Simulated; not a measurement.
Reactions of `F[SiH2]C1(F)CO1`.

Gas-phase electronic energies from the program, PBE0-D4/def2-TZVP geometries. CCSD(T)/CBS adds triple-zeta CCSD(T) − MP2 to the extrapolated MP2 energy (def2 sets, frozen cores). This one scheme is used for every species. DFT in def2-TZVPP. def2 core potentials past Kr. For Te outer-core shells are correlated without core-valence functions, which leaves a few kJ/mol of doubt a bond. One conformer a species, not always the lowest.

| reaction | PBE-D4 (kJ/mol) | CCSD(T)/CBS(def2) (kJ/mol) |
| --- | --- | --- |
| `F[SiH2]C1(F)CO1` + `N=C(F)S` → `N=C(F)S[SiH2]F` + `FC1CO1` | -72 | -73 |
| `F[SiH2]C1(F)CO1` + H₂Te → `FC1([TeH])CO1` + `F[SiH3]` | 34 | 33 |
| `F[SiH2]C1(F)CO1` + `N[SiH](O)O` → `O[SiH](O)N[SiH2]F` + `FC1CO1` | -85 | -94 |
| `F[SiH2]C1(F)CO1` + `O[SiH3]` → `F[SiH2]O[SiH3]` + `FC1CO1` | -127 | -145 |
| `F[SiH2]C1(F)CO1` + `OC[TeH]` → `OC[Te][SiH2]F` + `FC1CO1` | -79 | -75 |
| `F[SiH2]C1(F)CO1` → `FC1CO1` + `F[SiH]` | 187 | 190 |
| `F[SiH2]C1(F)CO1` + H₂ → `F[SiH2]C1CO1` + H–F | -67 | -87 |
| `F[SiH2]C1(F)CO1` → `FC1(F)CO1` + `[SiH2]` | 386 | 402 |
| `F[SiH2]C1(F)CO1` + `N[SiH](F)F` → `F[SiH2]N[SiH](F)F` + `FC1CO1` | -80 | -90 |
| `F[SiH2]C1(F)CO1` + H₂S → `FC1(S)CO1` + `F[SiH3]` | 34 | 38 |

Largest T1 diagnostic: 0.015, for `F[SiH]`.

Wall-clock times of runs on species here: PBE0-D4/def2-TZVP vibrational analysis (20 runs), 0.15 s to 2.6 min each. They ran on 2 to 4 threads of various AMD EPYC, Arm Neoverse and Intel Xeon processors (where recorded). Some shared hosts; development build.
